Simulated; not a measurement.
Correlation energies from several functionals, in hartree. Species: Br2+ [Ar] 3d10 4s2 4p3; Rn [Rn]. Calculated with a radial shooting solver on a logarithmic mesh with Libxc functionals: non-relativistic Kohn-Sham, exchange-only LDA, spin-polarised, spherical densities, point nucleus. Every spin shell is full or empty, so the densities are truly spherical. Functionals are evaluated on that one density, not self-consistently.

functional     Br2+       Rn
PW92        -3.0357  -8.9884
VWN5        -3.0503  -9.0240
Chachiyo    -2.9902  -8.8918
PBEsol      -1.8407  -5.9489
LYP         -1.6033  -4.6673
AM05        -2.8062  -8.4778
TPSS        -1.6099  -5.3168
revTPSS     -1.6335  -5.3626
SCAN        -1.6142  -5.3452
r2SCAN      -1.6271  -5.3653

Of two timed runs behind this, the shorter needed 0.12 s of wall time and the longer 0.19 s, on one thread (processor not recorded).
